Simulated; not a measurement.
Results of a calculation; reference values are marked as such.
Task: Cf2+, configuration [Rn] 5f10. Code: a radial shooting solver on a logarithmic mesh with Libxc functionals. Model: Dirac Kohn-Sham, LDA (Slater exchange, Perdew-Zunger correlation), spin-unpolarised, spherical densities, finite nucleus; open shells fill j = l - 1/2 first; Fermi nuclear charge, rms radius 5.84 fm (estimated from 0.836 A^(1/3) + 0.57 fm). Some entries of the table are withheld. Estimate them.

orbital  occ.  eigenvalue (hartree)  <r> (bohr)  r(max) (bohr)
1s1/2       2             -4962.038     0.01241       0.007220
2s1/2       2             -950.1801     0.05120        0.04401
2p1/2       2             -919.8517     0.04102        0.03076
2p3/2       4             -726.5375     0.05209        0.04051
3s1/2       2             -244.9648      0.1337         0.1247
3p1/2       2             -230.7723      0.1250         0.1148
3p3/2       4             -185.5019      0.1448         0.1340
3d3/2       4             -162.9229      0.1244         0.1025
3d5/2       6             -154.0828      0.1301         0.1075
4s1/2       2             -64.95982      0.2889            (1)
4p1/2       2             -58.37552      0.2859         0.2716
4p3/2       4             -46.19138      0.3242         0.3083
4d3/2       4             -35.70663         (2)         0.2950
4d5/2       6             -33.51901         (3)         0.3052
4f5/2       6             -19.69091      0.3132         0.2554
4f7/2       8             -19.09124      0.3185         0.2598
5s1/2       2             -15.18876      0.5899         0.5646
5p1/2       2             -12.49294      0.6084         0.5766
5p3/2       4              -9.37764      0.6897         0.6504
5d3/2       4              -5.41642      0.7583         0.6915
5d5/2       6              -4.95410      0.7865         0.7150
6s1/2       2              -2.58354       1.306          1.190
6p1/2       2              -1.79011       1.457          1.291
6p3/2       4              -1.31071       1.725          1.508
5f5/2       6              -0.70334       1.168         0.8655
5f7/2       4              -0.64365       1.211         0.8841

Result: 
(1) 4s1/2 r(max) (bohr): 0.2765
(2) 4d3/2 <r> (bohr): 0.3184
(3) 4d5/2 <r> (bohr): 0.3295

Time and hardware: the run behind this took 0.26 s on one thread (processor not recorded).
